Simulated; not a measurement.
Reactions of CH8AlSbSi (`C[SiH]([AlH2])[SbH2]`).

Computed with an electronic-structure code on PBE0-D4/def2-TZVP structures; ΔE is electronic, products minus reactants. CCSD(T)/CBS adds triple-zeta CCSD(T) − MP2 to the extrapolated MP2 energy (def2 sets, frozen cores). This one scheme is used for every species, atoms too. Functionals use def2-TZVPP. Open shells (•) are unrestricted, without spin–orbit coupling. Spin–orbit coupling would lower the free atoms: a little for Al, C, Si. def2 core potentials past Kr. For Sb outer-core shells are correlated without core-valence functions, so the limit isn't a true one: a few kJ/mol of doubt a bond, and 10 to 20 or more in all where bonds break to atoms. One conformer a species, not always the lowest. Close contacts that the SMILES don't draw, and that count in the energies: H···Al 2.00 Å in `C[SiH]([AlH2])N[SiH3]`.

```json
{"reaction": "`C[SiH]([AlH2])[SbH2]` + `CCCCl` → `CC[CH2][SbH2]` + `C[SiH]([AlH2])Cl`", "CCSD(T)/CBS(def2) (kJ/mol)": "-66"}
{"reaction": "`C[SiH]([AlH2])[SbH2]` + `N[SiH3]` → `C[SiH]([AlH2])N[SiH3]` + stibine", "CCSD(T)/CBS(def2) (kJ/mol)": "?"}
{"reaction": "`C[SiH]([AlH2])[SbH2]` + CH₄ → `C[SiH](C)[AlH2]` + stibine", "CCSD(T)/CBS(def2) (kJ/mol)": "?"}
{"reaction": "`C[SiH]([AlH2])[SbH2]` → Al• + C• + 8 H• + Sb• + Si•", "CCSD(T)/CBS(def2) (kJ/mol)": "3469"}
{"reaction": "`C[SiH]([AlH2])[SbH2]` + H₂O → `C[SiH](O)[SbH2]` + `[AlH3]`", "CCSD(T)/CBS(def2) (kJ/mol)": "-56"}
{"reaction": "`C[SiH]([AlH2])[SbH2]` + NH₃ → `C[SiH](N)[AlH2]` + stibine", "CCSD(T)/CBS(def2) (kJ/mol)": "?"}
{"reaction": "`C[SiH]([AlH2])[SbH2]` + `[CH3][Al]([OH])[OH]` → `C[SiH](O)[SbH2]` + `[CH3][Al]([OH])[AlH2]`", "CCSD(T)/CBS(def2) (kJ/mol)": "81"}
{"reaction": "`C[SiH]([AlH2])[SbH2]` + HCl → `C[SiH]([AlH2])Cl` + stibine", "CCSD(T)/CBS(def2) (kJ/mol)": "-32"}
{"reaction": "`C[SiH]([AlH2])[SbH2]` + HCl → `C[SiH](Cl)[SbH2]` + `[AlH3]`", "CCSD(T)/CBS(def2) (kJ/mol)": "-74"}
{"reaction": "`C[SiH]([AlH2])[SbH2]` + silanol → `C[SiH]([AlH2])O[SiH3]` + stibine", "CCSD(T)/CBS(def2) (kJ/mol)": "-34"}
```

Question: Fill in the missing values. (An estimate is asked.)

Answer: The calculation gave: `C[SiH]([AlH2])[SbH2]` + `N[SiH3]` → `C[SiH]([AlH2])N[SiH3]` + stibine: -4.5 kJ/mol; `C[SiH]([AlH2])[SbH2]` + CH₄ → `C[SiH](C)[AlH2]` + stibine: +78.6 kJ/mol; `C[SiH]([AlH2])[SbH2]` + NH₃ → `C[SiH](N)[AlH2]` + stibine: +29.7 kJ/mol.

Largest T1 diagnostic: 0.018, for Al•.

Wall-clock times of runs on species here (2 to 15 atoms): PBE0-D4/def2-TZVPP single point (20 runs), 0.2 to 5.5 s each on 2 to 4 threads, plus one NVIDIA H100 GPU for one of the runs; PBE0-D4/def2-TZVP vibrational analysis (15 runs), 0.8 s to 4 min each on 2 to 4 threads; PBE0-D4/def2-TZVP relaxation (20 runs), 0.65 s to 3.6 min each on 2 to 4 threads, plus one NVIDIA H100 GPU for one of the runs; CCSD(T)/def2-TZVPP single point (20 runs), 0.25 s to 13 min each on 2 to 4 threads, plus one NVIDIA H100 GPU for one of the runs. They ran on various AMD EPYC, Arm Neoverse and Intel Xeon processors (where recorded). Some hosts and some GPUs were shared with other jobs. The program was a development build.
